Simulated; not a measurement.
Results of a calculation; reference values are marked as such.
Question: Ionisation of Bh+, [Rn] 5f14 6d4 7s2, to Bh2+, [Rn] 5f14 6d4 7s1, under several functionals. Scalar-relativistic Kohn-Sham, spin-unpolarised, spherical densities, point nucleus; a radial shooting solver on a logarithmic mesh with Libxc functionals. The NIST Atomic Spectra Database gives 17.5 eV (semi-empirical). Rank these functionals by the error of their Delta-SCF ionisation energy: LDA (Slater exchange, Perdew-Zunger correlation); LDA (Slater exchange, VWN5 correlation); PW91; XLYP; HCTH/407; LDA (Slater exchange, Perdew-Wang correlation).

Answer: From best to worst: XLYP 18.876 eV (+1.376); HCTH/407 18.973 eV (+1.473); PW91 18.997 eV (+1.497); LDA (Slater exchange, Perdew-Wang correlation) 19.231 eV (+1.731); LDA (Slater exchange, VWN5 correlation) 19.232 eV (+1.732); LDA (Slater exchange, Perdew-Zunger correlation) 19.238 eV (+1.738). Spin polarisation and multiplet splitting are left out, so open shells lie too high by an amount that depends on their filling. Spin-orbit splitting is averaged out at the scalar-relativistic level.

Beside tabulated values, note that spin-unpolarised runs miss the spin-polarisation part of the exchange energy of open shells, and scalar-relativistic runs lack spin-orbit coupling.

Run times: 12 timed runs behind this took 0.22 to 0.26 s of wall time each (median 0.24 s), on one thread (processor not recorded).
